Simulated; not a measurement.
The numbers below are computed, except where a source is named.
The holmium ion Ho2+, 65 electrons, occupied as [Xe] 4f11. Code: a radial shooting solver on a logarithmic mesh with Libxc functionals. Model: Dirac Kohn-Sham, PBE, spin-unpolarised, spherical densities, point nucleus; open shells are shared between the two j in proportion to 2j + 1.

Normalised radial functions P(r) = r R(r) (large component), r in bohr:

r           4d3/2    4d5/2    5p3/2
0.00295    0.0003   0.0002   0.0052
0.003966   0.0007   0.0004   0.0090
0.005375   0.0014   0.0009   0.0154
0.007284   0.0030   0.0022   0.0260
0.009872   0.0066   0.0050   0.0429
0.01338    0.0142   0.0114   0.0685
0.01813    0.0302   0.0254   0.1044
0.02457    0.0623   0.0545   0.1491
0.0333     0.1237   0.1113   0.1933
0.04514    0.2317   0.2136   0.2154
0.06117    0.3998   0.3762   0.1807
0.0829     0.6143   0.5891   0.0588
0.1115     0.7951   0.7770  -0.1293
0.1511     0.7961   0.7977  -0.2909
0.2047     0.4333   0.4632  -0.2535
0.2775    -0.3029  -0.2524   0.0494
0.376     -1.0913  -1.0457   0.3987
0.5096    -1.4472  -1.4314   0.4048
0.6907    -1.2006  -1.2156  -0.0519
0.9361    -0.6690  -0.6939  -0.6354
1.269     -0.2474  -0.2641  -0.9215
1.719     -0.0567  -0.0628  -0.7916
2.312     -0.0076  -0.0088  -0.4620
3.133     -0.0004  -0.0005  -0.1758
4.246     0.0000  0.0000  -0.0398
5.754     0.0000  0.0000  -0.0045
7.798     0.0000  0.0000  -0.0002
10.57     0.0000  0.0000  0.0000

4d3/2: eigenvalue -177.32 eV, 1 radial node at r = 0.248 bohr, <r> = 0.590 bohr, 90 % of the charge inside 0.888 bohr. 4d5/2: eigenvalue -170.04 eV, 1 radial node at r = 0.252 bohr, <r> = 0.601 bohr, 90 % of the charge inside 0.905 bohr. 5p3/2: eigenvalue -38.605 eV, 3 radial nodes at r = 0.0916, 0.267, 0.673 bohr, <r> = 1.54 bohr, 90 % of the charge inside 2.27 bohr.

Run time: the run behind this took 0.26 s on one thread (processor not recorded).
